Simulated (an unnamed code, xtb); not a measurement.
Final energies of Cu2F2, multiplicity 1 in kcal/mol relative to the start "two intended bridges, planar ring", each level at its own relaxed geometry (xtb for GFN2-xTB, else the unnamed code in def2-TZVP; the unnamed code runs restricted). Saddle points were followed down their imaginary modes. A few starts can't show that the lowest structure is among them.

The structure taken as zero, at B3LYP (VWN5)-D3(BJ)/def2-TZVP:

```xyz
4

Cu     0.0000     0.0000    -1.2591
Cu     0.0000     0.0000     1.2591
F      1.5381     0.0000     0.0000
F     -1.5381     0.0000     0.0000
```
Charge 0, spin multiplicity 1.

```csv
start,ends at B3LYP (VWN5)-D3(BJ) as,GFN2-xTB,B3LYP (VWN5)-D3(BJ)
"two intended bridges, planar ring","network as at the start; planar, 4 bonds (2 Cu with 2 neighbours, 2 F with 2 neighbours) (D2h)",0.0,0.0
"both ligands on one centre, atom Cu1","planar, 4 bonds (1 Cu with 2 neighbours, 1 Cu with 3 neighbours, 1 F with 1 neighbour, 1 F with 2 neighbours) (Cs)",-3.4,1.4
```

These singlets are restricted; the higher structures may have open shells.
